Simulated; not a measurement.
def2 core potentials replace the inner electrons of Sn.

Species: drum (HSn)5(2,2,2-trifluoroethylSn)O6(HCO2)6 (charge 0, multiplicity 1).

All values below come from PBE-D3(BJ)/def2-SVP run with an electronic-structure code. No frequencies were computed at this level.

Input:
```yaml
crystal:
  periodic: [false, false, false]
  atoms:
    - { symbol: Sn, position_ang: [1.8106, 0.1055, 0.6172] }
    - { symbol: O, position_ang: [0.4371, 1.7033, 0.6172] }
    - { symbol: Sn, position_ang: [-1.6334, 2.0939, 0.6172] }
    - { symbol: O, position_ang: [-2.3304, 0.1055, 0.6172] }
    - { symbol: Sn, position_ang: [-1.6334, -1.8829, 0.6172] }
    - { symbol: O, position_ang: [0.4371, -1.4923, 0.6172] }
    - { symbol: O, position_ang: [1.3596, 0.1055, -1.4828] }
    - { symbol: Sn, position_ang: [0.6626, 2.0939, -1.4828] }
    - { symbol: O, position_ang: [-1.4079, 1.7033, -1.4828] }
    - { symbol: Sn, position_ang: [-2.7814, 0.1055, -1.4828] }
    - { symbol: O, position_ang: [-1.4079, -1.4923, -1.4828] }
    - { symbol: Sn, position_ang: [0.6626, -1.8829, -1.4828] }
    - { symbol: O, position_ang: [3.5173, 1.4622, 0.3231] }
    - { symbol: O, position_ang: [2.6909, 2.8936, -1.1887] }
    - { symbol: C, position_ang: [3.6064, 2.4679, -0.4328] }
    - { symbol: H, position_ang: [4.5417, 3.0079, -0.4328] }
    - { symbol: O, position_ang: [0.3411, 4.2503, -1.1887] }
    - { symbol: O, position_ang: [-1.3118, 4.2503, 0.3231] }
    - { symbol: C, position_ang: [-0.4854, 4.8303, -0.4328] }
    - { symbol: H, position_ang: [-0.4854, 5.9103, -0.4328] }
    - { symbol: O, position_ang: [-3.6617, 2.8936, 0.3231] }
    - { symbol: O, position_ang: [-4.4881, 1.4622, -1.1887] }
    - { symbol: C, position_ang: [-4.5772, 2.4679, -0.4328] }
    - { symbol: H, position_ang: [-5.5125, 3.0079, -0.4328] }
    - { symbol: O, position_ang: [-4.4881, -1.2512, -1.1887] }
    - { symbol: O, position_ang: [-3.6617, -2.6826, 0.3231] }
    - { symbol: C, position_ang: [-4.5772, -2.2569, -0.4328] }
    - { symbol: H, position_ang: [-5.5125, -2.7969, -0.4328] }
    - { symbol: O, position_ang: [-1.3118, -4.0393, 0.3231] }
    - { symbol: O, position_ang: [0.3411, -4.0393, -1.1887] }
    - { symbol: C, position_ang: [-0.4854, -4.6193, -0.4328] }
    - { symbol: H, position_ang: [-0.4854, -5.6993, -0.4328] }
    - { symbol: O, position_ang: [2.6909, -2.6826, -1.1887] }
    - { symbol: O, position_ang: [3.5173, -1.2512, 0.3231] }
    - { symbol: C, position_ang: [3.6064, -2.2569, -0.4328] }
    - { symbol: H, position_ang: [4.5417, -2.7969, -0.4328] }
    - { symbol: H, position_ang: [-1.9843, 2.7016, 2.1766] }
    - { symbol: H, position_ang: [-1.9843, -2.4906, 2.1766] }
    - { symbol: H, position_ang: [1.0135, 2.7016, -3.0422] }
    - { symbol: H, position_ang: [-3.4831, 0.1055, -3.0422] }
    - { symbol: H, position_ang: [1.0135, -2.4906, -3.0422] }
    - { symbol: C, position_ang: [2.6929, 0.1055, 2.5778] }
    - { symbol: C, position_ang: [3.5387, -1.1086, 2.854] }
    - { symbol: F, position_ang: [4.5765, -1.2081, 1.998] }
    - { symbol: F, position_ang: [4.0558, -1.0331, 4.1029] }
    - { symbol: F, position_ang: [2.823, -2.2501, 2.7871] }
    - { symbol: H, position_ang: [1.9024, 0.1663, 3.334] }
    - { symbol: H, position_ang: [3.3097, 1.0026, 2.7007] }
basis:
  gaussian: { orbitals: def2-svp }
hamiltonian:
  xc: pbe
  dispersion: d3bj
relax:
  max_steps: 150
  f_tol: 0.02
scf:
  lower_state_search: "off"
```

Output:

```
[...]
these checks for a lower state are left out or cut short: stability, starts, cluster_reference, orbital_swaps, neighbouring_geometries, increment
6782 factors; their error is unknown
mean field -88411.93475995 eV, -3249.0786746665 hartree, gradient 2.0e-6 eV, S^2 0.000000; 0 other end points of the search recorded, 0 dependent functions left out
reference -88411.93484944 eV, -3249.0786779551 hartree; 182, 182 occupied and 445, 445 virtual orbitals, 6782 factors
relax step  39: F+E_penalty+E_count = -88414.37060887 eV  Δ(F+E_penalty+E_count) = -1.189e-3 eV  max|allowed force component| = 2.861e-1 eV/Å  Δτ_max = 0.1463 Å  (22 SCF iters, accepted)
these checks for a lower state are left out or cut short: stability, starts, cluster_reference, orbital_swaps, neighbouring_geometries, increment
6782 factors; their error is unknown
mean field -88411.93670089 eV, -3249.0787459946 hartree, gradient 1.7e-6 eV, S^2 0.000000; 0 other end points of the search recorded, 0 dependent functions left out
reference -88411.93679053 eV, -3249.0787492887 hartree; 182, 182 occupied and 445, 445 virtual orbitals, 6782 factors
relax step  40: F+E_penalty+E_count = -88414.37252070 eV  Δ(F+E_penalty+E_count) = -1.912e-3 eV  max|allowed force component| = 3.374e-1 eV/Å  Δτ_max = 0.0956 Å  (22 SCF iters, accepted)
these checks for a lower state are left out or cut short: stability, starts, cluster_reference, orbital_swaps, neighbouring_geometries, increment
6782 factors; their error is unknown
mean field -88411.95477929 eV, -3249.0794103637 hartree, gradient 2.2e-6 eV, S^2 0.000000; 0 other end points of the search recorded, 0 dependent functions left out
reference -88411.95486914 eV, -3249.0794136655 hartree; 182, 182 occupied and 445, 445 virtual orbitals, 6782 factors
relax step  41: F+E_penalty+E_count = -88414.38821239 eV  Δ(F+E_penalty+E_count) = -1.569e-2 eV  max|allowed force component| = 1.802e-1 eV/Å  Δτ_max = 0.2000 Å  (22 SCF iters, accepted)
these checks for a lower state are left out or cut short: stability, starts, cluster_reference, orbital_swaps, neighbouring_geometries, increment
6782 factors; their error is unknown
mean field evaluation 320: about -88411.9614 eV, gradient 1.4e-3 eV
mean field -88411.96139003 eV, -3249.0796533039 hartree, gradient 2.1e-6 eV, S^2 0.000000; 0 other end points of the search recorded, 0 dependent functions left out
reference -88411.96148017 eV, -3249.0796566163 hartree; 182, 182 occupied and 445, 445 virtual orbitals, 6782 factors
relax step  42: F+E_penalty+E_count = -88414.39788910 eV  Δ(F+E_penalty+E_count) = -9.677e-3 eV  max|allowed force component| = 7.901e-2 eV/Å  Δτ_max = 0.1456 Å  (22 SCF iters, accepted)
these checks for a lower state are left out or cut short: stability, starts, cluster_reference, orbital_swaps, neighbouring_geometries, increment
6782 factors; their error is unknown
mean field -88411.97039023 eV, -3249.0799840552 hartree, gradient 2.3e-6 eV, S^2 0.000000; 0 other end points of the search recorded, 0 dependent functions left out
reference -88411.97047993 eV, -3249.0799873516 hartree; 182, 182 occupied and 445, 445 virtual orbitals, 6782 factors
relax step  43: F+E_penalty+E_count = -88414.40940588 eV  Δ(F+E_penalty+E_count) = -1.152e-2 eV  max|allowed force component| = 2.964e-1 eV/Å  Δτ_max = 0.1951 Å  (22 SCF iters, accepted)
these checks for a lower state are left out or cut short: stability, starts, cluster_reference, orbital_swaps, neighbouring_geometries, increment
6782 factors; their error is unknown
mean field -88411.97423695 eV, -3249.0801254194 hartree, gradient 2.0e-6 eV, S^2 0.000000; 0 other end points of the search recorded, 0 dependent functions left out
reference -88411.97432627 eV, -3249.0801287019 hartree; 182, 182 occupied and 445, 445 virtual orbitals, 6782 factors
relax step  44: F+E_penalty+E_count = -88414.41594341 eV  Δ(F+E_penalty+E_count) = -6.538e-3 eV  max|allowed force component| = 4.471e-1 eV/Å  Δτ_max = 0.1410 Å  (22 SCF iters, accepted)
these checks for a lower state are left out or cut short: stability, starts, cluster_reference, orbital_swaps, neighbouring_geometries, increment
6782 factors; their error is unknown
mean field -88411.97810311 eV, -3249.0802674980 hartree, gradient 1.8e-6 eV, S^2 0.000000; 0 other end points of the search recorded, 0 dependent functions left out
reference -88411.97819231 eV, -3249.0802707762 hartree; 182, 182 occupied and 445, 445 virtual orbitals, 6782 factors
relax step  45: F+E_penalty+E_count = -88414.42342422 eV  Δ(F+E_penalty+E_count) = -7.481e-3 eV  max|allowed force component| = 4.871e-1 eV/Å  Δτ_max = 0.1500 Å  (22 SCF iters, accepted)
these checks for a lower state are left out or cut short: stability, starts, cluster_reference, orbital_swaps, neighbouring_geometries, increment
6782 factors; their error is unknown
mean field -88411.99282893 eV, -3249.0808086622 hartree, gradient 1.9e-6 eV, S^2 0.000000; 0 other end points of the search recorded, 0 dependent functions left out
reference -88411.99291817 eV, -3249.0808119417 hartree; 182, 182 occupied and 445, 445 virtual orbitals, 6782 factors
relax step  46: F+E_penalty+E_count = -88414.44280551 eV  Δ(F+E_penalty+E_count) = -1.938e-2 eV  max|allowed force component| = 4.125e-1 eV/Å  Δτ_max = 0.1669 Å  (22 SCF iters, accepted)
these checks for a lower state are left out or cut short: stability, starts, cluster_reference, orbital_swaps, neighbouring_geometries, increment
6782 factors; their error is unknown
mean field evaluation 352: about -88412.2279 eV, gradient 1.5e-1 eV
mean field -88412.00295762 eV, -3249.0811808844 hartree, gradient 1.8e-6 eV, S^2 0.000000; 0 other end points of the search recorded, 0 dependent functions left out
reference -88412.00304688 eV, -3249.0811841647 hartree; 182, 182 occupied and 445, 445 virtual orbitals, 6782 factors
relax step  47: F+E_penalty+E_count = -88414.45989274 eV  Δ(F+E_penalty+E_count) = -1.709e-2 eV  max|allowed force component| = 1.657e-1 eV/Å  Δτ_max = 0.1583 Å  (22 SCF iters, accepted)
these checks for a lower state are left out or cut short: stability, starts, cluster_reference, orbital_swaps, neighbouring_geometries, increment
6782 factors; their error is unknown
mean field -88412.01421671 eV, -3249.0815946485 hartree, gradient 2.3e-6 eV, S^2 0.000000; 0 other end points of the search recorded, 0 dependent functions left out
reference -88412.01430618 eV, -3249.0815979364 hartree; 182, 182 occupied and 445, 445 virtual orbitals, 6782 factors
relax step  48: F+E_penalty+E_count = -88414.46983870 eV  Δ(F+E_penalty+E_count) = -9.946e-3 eV  max|allowed force component| = 1.360e-1 eV/Å  Δτ_max = 0.1558 Å  (22 SCF iters, accepted)
these checks for a lower state are left out or cut short: stability, starts, cluster_reference, orbital_swaps, neighbouring_geometries, increment
6782 factors; their error is unknown
mean field -88412.01740844 eV, -3249.0817119425 hartree, gradient 1.6e-6 eV, S^2 0.000000; 0 other end points of the search recorded, 0 dependent functions left out
reference -88412.01749806 eV, -3249.0817152357 hartree; 182, 182 occupied and 445, 445 virtual orbitals, 6782 factors
relax step  49: F+E_penalty+E_count = -88414.47541166 eV  Δ(F+E_penalty+E_count) = -5.573e-3 eV  max|allowed force component| = 1.399e-1 eV/Å  Δτ_max = 0.1269 Å  (22 SCF iters, accepted)
these checks for a lower state are left out or cut short: stability, starts, cluster_reference, orbital_swaps, neighbouring_geometries, increment
6782 factors; their error is unknown
mean field -88412.01713468 eV, -3249.0817018820 hartree, gradient 1.5e-6 eV, S^2 0.000000; 0 other end points of the search recorded, 0 dependent functions left out
reference -88412.01722437 eV, -3249.0817051778 hartree; 182, 182 occupied and 445, 445 virtual orbitals, 6782 factors
relax step  50: F+E_penalty+E_count = -88414.47603473 eV  Δ(F+E_penalty+E_count) = -6.231e-4 eV  max|allowed force component| = 1.027e-1 eV/Å  Δτ_max = 0.0361 Å  (24 SCF iters, accepted)
these checks for a lower state are left out or cut short: stability, starts, cluster_reference, orbital_swaps, neighbouring_geometries, increment
6782 factors; their error is unknown
mean field evaluation 384: about -88412.0188 eV, gradient 1.4e-6 eV
mean field -88412.01876859 eV, -3249.0817619269 hartree, gradient 1.5e-6 eV, S^2 0.000000; 0 other end points of the search recorded, 0 dependent functions left out
reference -88412.01885832 eV, -3249.0817652245 hartree; 182, 182 occupied and 445, 445 virtual orbitals, 6782 factors
relax step  51: F+E_penalty+E_count = -88414.47763531 eV  Δ(F+E_penalty+E_count) = -1.601e-3 eV  max|allowed force component| = 1.423e-2 eV/Å  Δτ_max = 0.0270 Å  (24 SCF iters, accepted)
Total energy: -88414.47772504 eV, -3249.1721269097 hartree
Atom 0 at     2.070171     0.070068     0.422722 Å, force     0.002220     0.002164    -0.005106 eV/Å
Atom 1 at     0.751410     1.735266     0.399205 Å, force    -0.001935    -0.003445     0.004560 eV/Å
Atom 2 at    -1.311838     1.912761     0.917584 Å, force     0.001018    -0.002312    -0.008823 eV/Å
Atom 3 at    -2.111569    -0.044232     0.669177 Å, force     0.000444    -0.000950     0.000546 eV/Å
Atom 4 at    -1.226870    -1.980668     0.759181 Å, force     0.006230     0.007608    -0.002679 eV/Å
Atom 5 at     0.822058    -1.634139     0.263555 Å, force    -0.007502    -0.002026     0.004243 eV/Å
Atom 6 at     1.531708     0.141800    -1.638999 Å, force     0.001392     0.005859     0.002712 eV/Å
Atom 7 at     0.636234     2.077306    -1.712421 Å, force    -0.001353    -0.003460    -0.000221 eV/Å
Atom 8 at    -1.401173     1.740677    -1.215798 Å, force     0.004454     0.003583     0.004681 eV/Å
Atom 9 at    -2.655541     0.028251    -1.400564 Å, force    -0.007434     0.001422     0.000838 eV/Å
Atom 10 at    -1.324968    -1.635893    -1.354452 Å, force    -0.000652    -0.001208     0.003296 eV/Å
Atom 11 at     0.726872    -1.820376    -1.868805 Å, force     0.009915    -0.006224    -0.005343 eV/Å
Atom 12 at     3.678165     1.531542    -0.014576 Å, force    -0.003227    -0.003346     0.000929 eV/Å
Atom 13 at     2.709574     2.859179    -1.602868 Å, force    -0.000154     0.001999    -0.001595 eV/Å
Atom 14 at     3.656004     2.479537    -0.855426 Å, force    -0.005118    -0.006824     0.007093 eV/Å
Atom 15 at     4.608111     3.062421    -0.947830 Å, force     0.001920     0.000258    -0.000852 eV/Å
Atom 16 at     0.255333     4.206507    -1.269441 Å, force    -0.000352     0.003057     0.001770 eV/Å
Atom 17 at    -1.018402     4.095165     0.624608 Å, force    -0.004301     0.001618     0.007215 eV/Å
Atom 18 at    -0.399029     4.694495    -0.300050 Å, force     0.005870    -0.004708    -0.008563 eV/Å
Atom 19 at    -0.430762     5.813443    -0.258840 Å, force     0.000203     0.002527    -0.000367 eV/Å
Atom 20 at    -3.410569     2.620742     0.841895 Å, force     0.004327     0.007425     0.009056 eV/Å
Atom 21 at    -4.315806     1.379158    -0.849564 Å, force    -0.000228     0.004014     0.004823 eV/Å
Atom 22 at    -4.335481     2.263903     0.056509 Å, force    -0.002550    -0.013102    -0.014232 eV/Å
Atom 23 at    -5.308709     2.804741     0.178330 Å, force    -0.003099     0.000349     0.001251 eV/Å
Atom 24 at    -4.257844    -1.427987    -0.968443 Å, force     0.000206    -0.002249     0.000367 eV/Å
Atom 25 at    -3.293290    -2.775507     0.604743 Å, force     0.000121    -0.001673     0.000586 eV/Å
Atom 26 at    -4.235820    -2.390504    -0.144921 Å, force     0.001840     0.003627    -0.001838 eV/Å
Atom 27 at    -5.185148    -2.980660    -0.072212 Å, force     0.000998    -0.000414     0.000716 eV/Å
Atom 28 at    -0.818248    -4.110660     0.285012 Å, force    -0.002119    -0.000386     0.003447 eV/Å
Atom 29 at     0.463992    -3.995260    -1.602614 Å, force    -0.005834    -0.002851     0.006477 eV/Å
Atom 30 at    -0.163382    -4.597062    -0.680318 Å, force     0.006953     0.005431    -0.010013 eV/Å
Atom 31 at    -0.131126    -5.715567    -0.730358 Å, force    -0.000479    -0.000674    -0.000077 eV/Å
Atom 32 at     2.836610    -2.512632    -1.801539 Å, force     0.004219     0.001547     0.004084 eV/Å
Atom 33 at     3.735740    -1.286523    -0.095486 Å, force     0.003056     0.000725     0.004982 eV/Å
Atom 34 at     3.757471    -2.166294    -1.008450 Å, force    -0.011483    -0.000048    -0.007740 eV/Å
Atom 35 at     4.729494    -2.709861    -1.126989 Å, force     0.002610     0.000340    -0.002103 eV/Å
Atom 36 at    -1.248213     2.074611     2.621641 Å, force     0.003138    -0.003212    -0.001070 eV/Å
Atom 37 at    -1.172117    -2.287895     2.439735 Å, force    -0.007544    -0.004725     0.002024 eV/Å
Atom 38 at     0.545033     2.322518    -3.409870 Å, force    -0.000678     0.000874    -0.003032 eV/Å
Atom 39 at    -3.036874     0.090249    -3.075001 Å, force     0.001583    -0.000109     0.001163 eV/Å
Atom 40 at     0.652590    -1.932748    -3.581302 Å, force    -0.000326     0.001236     0.000868 eV/Å
Atom 41 at     2.645304     0.115265     2.516858 Å, force    -0.009529     0.009236    -0.002994 eV/Å
Atom 42 at     1.665946    -0.569567     3.424105 Å, force    -0.008944    -0.005970     0.010266 eV/Å
Atom 43 at     1.639486    -1.910135     3.241472 Å, force     0.004969    -0.004052    -0.005988 eV/Å
Atom 44 at     1.933202    -0.349223     4.732650 Å, force     0.003504     0.004294     0.004365 eV/Å
Atom 45 at     0.385311    -0.115183     3.209779 Å, force     0.003242     0.009144    -0.006576 eV/Å
Atom 46 at     2.716082     1.186039     2.781788 Å, force     0.004199    -0.001329    -0.003156 eV/Å
Atom 47 at     3.640979    -0.357071     2.596886 Å, force     0.006209    -0.003037     0.000016 eV/Å
Dipole moment:     0.241203     0.108790    -0.095196 e Å
Checks for a lower state left out: stability, starts, cluster_reference, orbital_swaps, neighbouring_geometries, increment
```

Cost: very roughly 60 core-minutes.
